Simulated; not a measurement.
Values are calculated unless marked as measured or tabulated.
Np, configuration [Rn] 5f4 6d1 7s1.75 7d0.25 (fractional occupations, a model configuration).

Code: a radial shooting solver on a logarithmic mesh with Libxc functionals. Model: scalar-relativistic Kohn-Sham, LDA (Slater exchange, VWN5 correlation), spin-unpolarised, spherical densities, finite nucleus; Fermi nuclear charge, rms radius 5.7436 fm.

Energy parts (hartree):
part                       energy
total                 -28734.0978
kinetic                33887.8185
electron-nucleus      -72832.2892
Hartree                10677.2165
exchange-correlation    -466.8435

Orbitals (lengths in bohr, moments of r in powers of bohr; <r^-3> diverges for s and p1/2; r(max) is where P^2 peaks):
\begin{tabular}{lrrrrrr}
orbital & occ. & eigenvalue (hartree) & r(max) & <r^4> & <r^-3> & <r> \\ \hline
1s & 2 & -4370.906 & 0.007980 & 1.854e-07 & - & 0.01345 \\
2s & 2 & -820.8674 & 0.04755 & 0.00002525 & - & 0.05644 \\
2p & 6 & -680.2259 & 0.04072 & 0.00002318 & 49690 & 0.05270 \\
3s & 2 & -208.0678 & 0.1347 & 0.0008903 & - & 0.1456 \\
3p & 6 & -169.1107 & 0.1376 & 0.001068 & 12100 & 0.1500 \\
3d & 10 & -135.6925 & 0.1125 & 0.0008252 & 1333 & 0.1365 \\
4s & 2 & -53.39687 & 0.2996 & 0.01791 & - & 0.3150 \\
4p & 6 & -40.66626 & 0.3206 & 0.02498 & 3202 & 0.3397 \\
4d & 10 & -28.00088 & 0.3236 & 0.03127 & 322.1 & 0.3522 \\
4f & 14 & -14.63765 & 0.2801 & 0.03539 & 72.30 & 0.3474 \\
5s & 2 & -12.00410 & 0.6203 & 0.3175 & - & 0.6526 \\
5p & 6 & -8.02836 & 0.6897 & 0.5254 & 772.3 & 0.7352 \\
5d & 10 & -3.88870 & 0.7789 & 1.074 & 63.45 & 0.8616 \\
6s & 2 & -1.88147 & 1.315 & 7.617 & - & 1.435 \\
6p & 6 & -0.92825 & 1.575 & 19.24 & 123.7 & 1.780 \\
5f & 4 & -0.20362 & 1.020 & 15.18 & 6.201 & 1.408 \\
7s & 1.75 & -0.19736 & 3.355 & 444.2 & - & 3.888 \\
6d & 1 & -0.12570 & 2.355 & 261.7 & 3.960 & 3.130 \\
7d & 0.25 & -0.01035 & 20.81 & 399000 & 0.01827 & 22.03 \\
\end{tabular}

The highest occupied level is 7d at -0.282 eV. The density falls to 0.001 e/bohr^3 at r = 5.17 bohr. Summed over all electrons, <r^2> = 228.9 bohr^2, which gives a Langevin (diamagnetic) susceptibility term of -181 x 10^-6 cm^3/mol.

Timing: the calculation behind this took 0.2 s (wall time) on one thread of Arm Neoverse V2. The host was shared with other jobs, which can slow a run.
